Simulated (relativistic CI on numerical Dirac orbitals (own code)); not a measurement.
Radial Dirac CI calculation of Lr+.

Command:

```sh
python run_levels.py task.json out
```

Input:

```
atom Lr  Z=103  charge=1  electrons=102
nucleus A=266  rms_radius_fm=5.9465
hamiltonian dirac-coulomb  breit=on  qed=on  c_scale=1
orbitals kli  potential=per-configuration
slater_scale 1
correlation none
mixing on
grid step=0.0125 r_max=161.8
scf mixing=0.001 start=green max_iterations=75 tolerance=2e-08 node_fill=0.05
configurations
  [Rn] 5f14 7s2
  [Rn] 5f14 6d 7s
  [Rn] 5f14 6d2
  [Rn] 5f14 7s 7p
  [Rn] 5f14 7p2
end
```

Output:

```
SCF 1: [Rn] 5f14 7s2
 iter      energy (Ha)   residual   last orbital (Ha)
    1    -37660.722739   2.71e+00     -0.88955
    2    -37660.883117   2.71e+00     -0.88843
    3    -37700.078444   1.20e+00     -0.48801
    4    -37703.329204   1.01e+00     -0.53812
    5    -37703.053160   8.24e-01     -0.51012
    6    -37700.606272   1.13e+00     -0.49072
    7    -37700.165909   1.19e+00     -0.48819
    8    -37702.710365   9.21e-01     -0.46837
    9    -37705.468351   4.50e-01     -0.41624
   10    -37706.621270   1.11e-01     -0.31565
   11    -37706.643210   1.03e-01     -0.32583
   12    -37706.318876   8.85e-01     -1.73133
   13    -37706.546478   4.38e-01     -0.82760
   14    -37706.435091   5.91e-01     -1.02015
   15    -37706.698315   8.93e-02     -0.51855
   16    -37706.696290   1.33e-02     -0.49179
   17    -37706.697138   2.57e-02     -0.49880
   18    -37706.695389   1.42e-02     -0.49775
   19    -37706.695386   2.06e-03     -0.48964
   20    -37706.696259   1.66e-03     -0.48917
   21    -37706.695955   2.88e-03     -0.48767
   22    -37706.696369   1.57e-03     -0.48744
   23    -37706.696456   1.11e-03     -0.48750
   24    -37706.696629   4.65e-05     -0.48759
   25    -37706.696635   2.62e-05     -0.48759
   26    -37706.696638   3.12e-05     -0.48759
   27    -37706.696638   3.20e-05     -0.48759
   28    -37706.696644   1.55e-05     -0.48759
      ... 203 steps not shown
SCF 5: [Rn] 5f14 7p2
 iter      energy (Ha)   residual   last orbital (Ha)
   45    -37706.330722   6.64e-08     -0.31962
   46    -37706.330722   7.48e-08     -0.31962
   47    -37706.330722   7.48e-08     -0.31962
   48    -37706.330722   8.02e-08     -0.31962
   49    -37706.330722   8.01e-08     -0.31962
   50    -37706.330722   2.94e-08     -0.31962
   51    -37706.330722   3.05e-08     -0.31962
   52    -37706.330722   3.08e-08     -0.31962
   53    -37706.330722   3.03e-08     -0.31962
   54    -37706.330722   3.08e-08     -0.31962
   55    -37706.330722   2.53e-08     -0.31962
   56    -37706.330722   6.05e-09     -0.31962
orbital energies (Ha): 5d3/2 -6.4996  5d5/2 -5.8747  5f5/2 -0.8412  5f7/2 -0.7453  6s -2.9370  6p1/2 -1.9807  6p3/2 -1.2969  7s -0.4876
configuration averages (Ha): Dirac-Coulomb, Breit, QED
  7s2                         -37706.696650   57.320532   41.202614
  7s 6d                       -37706.594665   57.319920   41.201613
  6d2                         -37706.465941   57.319292   41.200604
  7s 7p                       -37706.539658   57.320391   41.201892
  7p2                         -37706.330722   57.320210   41.201044
levels: no., configuration, term, J, E (cm-1), weight
   1 7s2                    1S   0                0.0  0.95
   2 7s 6d                  3D   1            21930.3  1.00
   3 7s 6d                  3D   2            22790.7  0.95
   4 7s 6d                  3D   3            24991.4  1.00
   5 7s 7p                  3P*  0            25541.7  1.00
   6 7s 7p                  3P*  1            29326.7  0.96
   7 7s 6d                  1D   2            29847.7  0.83
   8 7s 7p                  3P*  2            38580.2  1.00
   9 6d2                    3F   2            47649.8  0.97
  10 6d2                    3F   3            49405.1  1.00
  11 6d2                    3F   4            51581.2  0.98
  12 6d2                    3P   0            52164.8  0.73
  13 7s 7p                  1P*  1            52897.0  0.96
  14 6d2                    3P   1            54696.1  0.93
lowest total energy -37608.193977 Ha
end: converged
```

Against the reference input this run has: SCF mixing 0.001. The reference run ends at -37608.193977 Ha with Breit and QED terms. The iteration limit was 75 against 150. The change (SCF mixing 0.001) leaves the energy and the levels as they were.

With so few configurations and no correlation, terms lie too far apart (by 10 to 50 % or more near neutrality), their order can be wrong, and levels of other configurations are missing.
